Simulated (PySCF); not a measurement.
Constitutional and geometric isomers with formula C2H6BN. Gas-phase values, no solvent. One relaxed conformer stands for each flexible species; it need not be the lowest. Strings in code marks are SMILES. All members: neutral, multiplicity 1. Level: B3LYP-D3(BJ)/def2-TZVP (PySCF), beside PBE-D3(BJ)/def2-TZVP // B3LYP-D3(BJ)/def2-TZVP (PySCF) at the same geometries. B3LYP has the VWN-RPA correlation part, as in Gaussian. 

```
species                                                 HOMO–LUMO gap, PBE (eV)  HOMO–LUMO gap, B3LYP-D3(BJ) (eV)
------------------------------------------------------  -----------------------  --------------------------------
`B/C=N\C` (H–B–C–N torsion 32°)                                            2.04                              4.07
`B/C=N/C` (H–B–C–N torsion 90°)                                            2.87                              4.92
`N[C@@H]1BC1` (H–N–C–C torsion 155°)                                       3.04                              5.01
`B/C=C\N` (H–B–C–C torsion 0°, C–C–N–H torsion 180°)                       3.34                          withheld
`C=CBN` (C–C–B–N torsion -180°, C–B–N–H torsion -180°)                     4.72                              6.39
`B1CCN1`                                                                   6.00                              7.78
```

Fit y = a + b·x, y being the HOMO–LUMO gap at the first level, to the 5 complete rows by least squares, with x = the PBE value in eV. Give a, b and the rms residual, and predict the withheld value.

Means of the 5 rows: x̄ = 3.734, ȳ = 5.634 eV. Σ(x − x̄)² = 10.205 and Σ(x − x̄)(y − ȳ) = 9.3076, so b = 0.912 and a = ȳ − b·x̄ = 2.229 eV. The rms residual is 0.081 eV. At x = 3.34 the line gives 5.28 eV. The run for `B/C=C\N` (H–B–C–C torsion 0°, C–C–N–H torsion 180°) gave 4.83 eV, so the line is off by 0.45 eV, more than twice the rms residual.

Codes: PySCF.
